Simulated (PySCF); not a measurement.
# XPS shifts beside NMR shieldings

C3H6SSi.
Cartesian coordinates in Å at the GFN2-xTB level; atoms count from 1:
```xyz
11
C3H6SSi angstrom
C      2.0365    1.4624   -0.4805
C      1.5885    0.4130   -0.0991
Si     0.8022   -1.1474    0.5040
S     -1.1361   -0.6373    1.2921
C     -1.8541    0.2018   -0.1542
H      2.4457    2.3730   -0.8141
H      1.5113   -1.7162    1.6363
H      0.6167   -2.0417   -0.6379
H     -1.2229    1.0389   -0.4373
H     -1.9468   -0.5000   -0.9777
H     -2.8357    0.5563    0.1423
```

Binding energies: delta-SCF UKS SCAN, pcX-2 on the ionised atom, pcseg-1 elsewhere, spin-free X2C in PySCF. Shieldings: GIAO PBE0/pcSseg-1, non-relativistic, same geometry.

```csv
atom,C 1s (eV)
C1,290.52
C2,290.35
C5,291.26
```

What are the absolute isotropic shieldings of these atoms?

```
atom             environment  C 1s (eV)  isotropic shielding (ppm)
  C2           alkyne carbon     290.35                      101.9
  C1  terminal alkyne carbon     290.52                       81.6
  C5         S-methyl carbon     291.26                      172.5
```

Among the listed atoms, is the one with the highest binding energy also the least shielded?

No. The highest binding energy is at C5 (291.26 eV, shielding 172.5 ppm), the lowest shielding at C1 (81.6 ppm, 290.52 eV).

By binding energy: C2 < C1 < C5. By shielding: C1 < C2 < C5.

Spin contamination (⟨S²⟩ against 0.75 for a pure doublet) is marked for C 1s of C2 (0.85), which makes this value less certain. The structure is a single GFN2-xTB conformer in the gas phase; no vibrational or solvent corrections.

Cost: of two timed runs behind this (inputs of 11 atoms), the shorter took 31 s of wall time and the longer 2.5 min, on one thread of Intel Xeon at 2.5 GHz. Among them: PBE0/pcSseg-1 NMR shielding, 31 s. The hosts were shared, so the times are rough.
